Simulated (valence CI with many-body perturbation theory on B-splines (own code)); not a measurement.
# E1 line list for Cf67+

Calculated by configuration interaction combined with many-body perturbation theory (CI+MBPT): three valence electrons over a frozen Dirac-Fock core [Ar] 3d10, radial functions for each j: 11 s, 11 p, 9 d, 7 f, 5 g, 2 h, 1 i, with the one-electron correlation potential Σ1, the two-electron term Σ2, the three-electron term Σ3, Breit, model QED; selected CI, second order for the rest (own B-spline code, finite nucleus).

The last digits are not significant, and no measured levels were compared; by estimate large intervals hold to a few tenths of a per cent, small ones and those within an open d or f shell to about a per cent.

Lines 51 to 100 of 280 in falling wavelength, among levels below 117.79 Ry, chosen from the strongest by gf and those to the six lowest levels. Wavelengths and rates use the calculated energies. Electric multipoles are in the length gauge, E1 and E2 with the static RPA response of the core. Weak lines are less certain than strong ones. Lines between different terms over intervals too small for the method are left out, as are lines whose strength nearly cancels. The highest levels of a list are the least certain.

Levels are named by their leading jj configuration (3d3/2^4 stands for four electrons in 3d with j = 3/2), which in mixed levels can hold well under half, so a name can repeat and another be missing. Letters in brackets count levels of one name in rising energy.

```tsv
λ vac (Å)	Upper	Lower	A (s⁻¹)	S (a.u.) with core polarisation	S without
68.12	(4p1/2 4p3/2 4d5/2) J=5/2 [b]	(4s 4p3/2 4d5/2) J=7/2 [a]	5.60e+10	5.24e-02	5.51e-02
68.04	(4p1/2 4p3/2^2) J=3/2	(4s 4p3/2^2) J=5/2	9.85e+10	6.12e-02	6.44e-02
68.01	(4p1/2 4p3/2 4d5/2) J=7/2 [b]	(4s 4p3/2 4d5/2) J=7/2 [a]	3.43e+10	4.27e-02	4.49e-02
67.91	(4p1/2^2 4p3/2) J=3/2	(4s 4p1/2 4p3/2) J=5/2	1.33e+11	8.21e-02	8.64e-02
67.36	(4p1/2 4p3/2^2) J=5/2	(4s 4p3/2^2) J=5/2	6.19e+10	5.60e-02	5.89e-02
66.64	(4p1/2 4p3/2 4d5/2) J=9/2	(4s 4p3/2 4d5/2) J=9/2	5.93e+10	8.67e-02	9.11e-02
66.51	(4p1/2 4p3/2 4d3/2) J=5/2 [b]	(4s 4p3/2 4d3/2) J=7/2	1.02e+11	8.88e-02	9.33e-02
65.05	(4p1/2 4p3/2 4d3/2) J=3/2 [b]	(4s 4p3/2 4d3/2) J=5/2 [a]	6.49e+10	3.52e-02	3.70e-02
64.94	(4p1/2^2 4d3/2) J=3/2	(4s 4p1/2 4d3/2) J=3/2 [a]	3.88e+10	2.10e-02	2.21e-02
63.31	(4p1/2^2 4p3/2) J=3/2	(4s 4p1/2 4p3/2) J=3/2 [a]	3.45e+10	1.73e-02	1.82e-02
59.40	(4s 4p1/2 4d3/2) J=3/2 [a]	(4s 4p1/2 4p3/2) J=3/2 [b]	4.07e+10	1.68e-02	1.76e-02
56.00	(4s 4p1/2 4d3/2) J=5/2	(4s 4p1/2 4p3/2) J=3/2 [b]	1.04e+10	5.39e-03	5.66e-03
55.57	(4p1/2 4p3/2 4d3/2) J=5/2 [a]	(4p1/2 4p3/2^2) J=5/2	5.79e+10	2.94e-02	3.08e-02
54.91	(4s 4p1/2 4d3/2) J=3/2 [a]	(4s 4p1/2 4p3/2) J=5/2	1.37e+10	4.48e-03	4.70e-03
52.95	(4p1/2^2 4d3/2) J=3/2	(4p1/2^2 4p3/2) J=3/2	7.69e+10	2.25e-02	2.36e-02
51.98	(4s 4p1/2 4d3/2) J=5/2	(4s 4p1/2 4p3/2) J=5/2	5.28e+10	2.20e-02	2.29e-02
51.86	(4s 4p1/2 4d3/2) J=3/2 [a]	(4s 4p1/2 4p3/2) J=3/2 [a]	1.41e+10	3.87e-03	4.04e-03
51.49	(4s 4p1/2 4d3/2) J=1/2	(4s 4p1/2 4p3/2) J=3/2 [b]	4.85e+09	6.54e-04	6.77e-04
50.69	(4s 4p1/2 4d3/2) J=3/2 [b]	(4s 4p1/2 4p3/2) J=3/2 [b]	1.19e+10	3.05e-03	3.18e-03
49.24	(4s 4p1/2 4d3/2) J=5/2	(4s 4p1/2 4p3/2) J=3/2 [a]	1.53e+09	5.40e-04	5.60e-04
49.23	(4s^2 4d3/2) J=3/2	(4s^2 4p3/2) J=3/2	2.80e+10	6.60e-03	6.86e-03
47.37	(4s 4p1/2 4d3/2) J=3/2 [b]	(4s 4p1/2 4p3/2) J=5/2	9.61e+08	2.02e-04	2.06e-04
45.72	(4s 4p1/2 4d3/2) J=1/2	(4s 4p1/2 4p3/2) J=3/2 [a]	1.56e+10	1.48e-03	1.54e-03
45.09	(4s 4p1/2 4d3/2) J=3/2 [b]	(4s 4p1/2 4p3/2) J=3/2 [a]	3.26e+10	5.90e-03	6.14e-03
44.25	(4s 4p1/2 4f7/2) J=5/2	(4s 4p1/2 4d5/2) J=3/2	4.90e+11	1.26e-01	1.31e-01
44.23	(4s 4p1/2 4f7/2) J=7/2 [b]	(4s 4p1/2 4d5/2) J=5/2 [b]	3.89e+11	1.33e-01	1.38e-01
44.15	(4s^2 4p3/2) J=3/2	(4s 4p1/2^2) J=1/2	6.93e+08	1.18e-04	1.23e-04
43.88	(4s 4p1/2 4f7/2) J=5/2	(4s 4p1/2 4d5/2) J=5/2 [b]	8.28e+10	2.07e-02	2.16e-02
43.69	(4s^2 4f7/2) J=7/2	(4s^2 4d5/2) J=5/2	5.01e+11	1.65e-01	1.72e-01
43.58	(4p1/2^2 4f7/2) J=7/2	(4p1/2^2 4d5/2) J=5/2	3.74e+11	1.22e-01	1.27e-01
43.54	(4s 4p1/2 4f7/2) J=7/2 [a]	(4s 4p1/2 4d5/2) J=5/2 [a]	4.50e+11	1.46e-01	1.52e-01
43.43	(4s 4p1/2 4f7/2) J=9/2	(4s 4p1/2 4d5/2) J=7/2	3.71e+11	1.50e-01	1.56e-01
42.89	(4s 4p1/2 4f7/2) J=7/2 [b]	(4s 4p1/2 4d5/2) J=7/2	6.37e+10	1.98e-02	2.07e-02
40.02	(4s 4p1/2 4d5/2) J=5/2 [a]	(4s 4p1/2 4p3/2) J=3/2 [b]	1.25e+10	2.37e-03	2.47e-03
39.48	(4s 4p3/2 4d5/2) J=3/2 [a]	(4s 4p3/2^2) J=3/2	3.97e+11	4.82e-02	5.02e-02
38.91	(4s 4p3/2 4d5/2) J=3/2 [a]	(4s 4p3/2^2) J=1/2	1.26e+11	1.46e-02	1.52e-02
38.01	(4p1/2 4p3/2 4d5/2) J=3/2 [a]	(4p1/2 4p3/2^2) J=3/2	5.51e+11	5.97e-02	6.23e-02
37.96	(4p1/2 4p3/2 4d5/2) J=5/2 [a]	(4p1/2 4p3/2^2) J=5/2	4.99e+11	8.08e-02	8.42e-02
37.93	(4s 4p1/2 4d5/2) J=5/2 [a]	(4s 4p1/2 4p3/2) J=5/2	3.54e+10	5.71e-03	5.97e-03
37.75	(4s 4p1/2 4d5/2) J=3/2	(4s 4p1/2 4p3/2) J=1/2	8.12e+11	8.63e-02	9.00e-02
37.71	(4s 4p1/2 4d5/2) J=5/2 [b]	(4s 4p1/2 4p3/2) J=3/2 [b]	7.77e+11	1.23e-01	1.29e-01
37.45	(4s 4p1/2 4d5/2) J=3/2	(4s 4p1/2 4p3/2) J=3/2 [b]	2.44e+11	2.53e-02	2.64e-02
37.22	(4p1/2^2 4d5/2) J=5/2	(4p1/2^2 4p3/2) J=3/2	8.62e+11	1.32e-01	1.37e-01
37.16	(4p1/2 4p3/2 4d5/2) J=3/2 [b]	(4p1/2 4p3/2^2) J=1/2	9.04e+11	9.16e-02	9.55e-02
37.12	(4p1/2 4p3/2 4d5/2) J=1/2	(4p1/2 4p3/2^2) J=1/2	1.18e+12	5.96e-02	6.22e-02
37.09	(4s 4p3/2 4d5/2) J=5/2 [a]	(4s 4p3/2^2) J=5/2	8.22e+11	1.24e-01	1.30e-01
37.00	(4s 4p3/2 4d5/2) J=1/2	(4s 4p3/2^2) J=1/2	1.27e+12	6.36e-02	6.64e-02
36.86	(4s 4p3/2 4d5/2) J=3/2 [b]	(4s 4p3/2^2) J=3/2	1.72e+11	1.70e-02	1.77e-02
36.83	(4s 4p1/2 4f5/2) J=5/2 [b]	(4s 4p1/2 4d3/2) J=3/2 [b]	5.08e+11	7.52e-02	7.84e-02
36.78	(4s 4p1/2 4d5/2) J=7/2	(4s 4p1/2 4p3/2) J=5/2	9.05e+11	1.78e-01	1.85e-01
```

Cost: the run behind this took 1.7 min of wall time on one thread of Arm Neoverse V2. The host was shared with other jobs.
